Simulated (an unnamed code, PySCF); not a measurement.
C2H8O4Sn (SMILES C[O][Sn]([OH])([OH])[O]C), singlet, at a GFN2-xTB geometry (such geometries of metal compounds can be far from the true shape) (all electrons, no relativity), with bond 8-1 at 1.4 times its length. Base run: CASSCF(2,3)/STO-3G in PySCF.

The PySCF input:
```python
from pyscf import gto, scf, mcscf
import numpy

mol = gto.Mole()
mol.atom = '''
    C    -2.45767024   -0.94432043   -1.15518044
    O    -1.39285525   -1.17920814   -0.25998600
    Sn   -0.02090540    0.12728214    0.19378924
    O     0.62947208   -0.43883426    1.90755260
    O    -0.86143115    1.85111250    0.24266519
    O     1.52506192    0.37427039   -0.96554550
    C     2.68348024   -0.43051937   -0.93803668
    H    -3.23824625    0.31760797   -0.79888855
    H    -3.11344118   -1.80981577   -1.05264980
    H    -2.11256280   -0.87623441   -2.18783894
    H    -0.00073326   -0.96094593    2.40886090
    H    -0.26507080    2.57928878    0.05509377
    H     3.39833776    0.07522851   -1.58828898
    H     2.49165009   -1.43183115   -1.32623036
    H     3.10547405   -0.50653943    0.06408984
'''
mol.basis = 'sto-3g'
mol.verbose = 3
mol.build()

mf = scf.RHF(mol)
mf.kernel()
mc = mcscf.CASSCF(mf, 3, 2)
mc.fix_spin_(ss=0.0)
mc.kernel()
occ = numpy.linalg.eigvalsh(mc.fcisolver.make_rdm1(mc.ci, mc.ncas, mc.nelecas))[::-1]
ss = mc.fcisolver.spin_square(mc.ci, mc.ncas, mc.nelecas)[0]
print('natural occupations', occ.round(4), ' <S^2>', round(ss, 4))
```

Programs used: unnamed code, PySCF; a row that names a program was run with it.

Variants of this job, named by their change:

```
change                                  ΔE vs base (kcal/mol)       natural occupations  <S^2> of the state
--------------------------------------  ---------------------  ------------------------  ------------------
base                                                    0.000            1.92 0.08 0.00                0.00
solver = newton                                         0.000            1.92 0.08 0.00                0.00
active space = 2 electrons, 4 orbitals                  0.000       1.92 0.08 0.00 0.00                0.00
active space = 8 electrons, 7 orbitals                    ___                       ___                0.00
active space = 2 electrons, 2 orbitals                    ___                       ___                0.00
code = unnamed                                           0.013                         -                   -
active space = 6 electrons, 5 orbitals                  -9.40  2.00 1.97 1.92 0.08 0.03                0.00
conv_tol = 1e-5                                         0.001            1.92 0.08 0.00                0.00
start = MP2 natural orbitals                            0.000            1.92 0.08 0.00                0.00
fix_spin_ = off                                         0.000            1.92 0.08 0.00                0.00
orbitals = fixed (CASCI)                                  ___                       ___                0.00
```

Question: Complete the blanks.

Answer: 
- active space = 8 electrons, 7 orbitals, ΔE vs base (kcal/mol): -19.13
- active space = 8 electrons, 7 orbitals, natural occupations: 2.00 1.98 1.97 1.92 0.08 0.03 0.02
- active space = 2 electrons, 2 orbitals, ΔE vs base (kcal/mol): 15.47
- active space = 2 electrons, 2 orbitals, natural occupations: 1.97 0.03
- orbitals = fixed (CASCI), ΔE vs base (kcal/mol): 23.47
- orbitals = fixed (CASCI), natural occupations: 2.00 0.00 0.00

The (2,2) run ended in a higher local minimum, correlating a different orbital pair (1.97 0.03 against the base's 1.92 0.08). Its 15.47 kcal/mol is not the cost of dropping the base's third orbital, which is almost empty.

Active orbitals are taken around the Fermi level unless the row says otherwise; CASSCF can end in different local minima, and two programs can end on different orbitals. State-averaged rows give the lowest state.
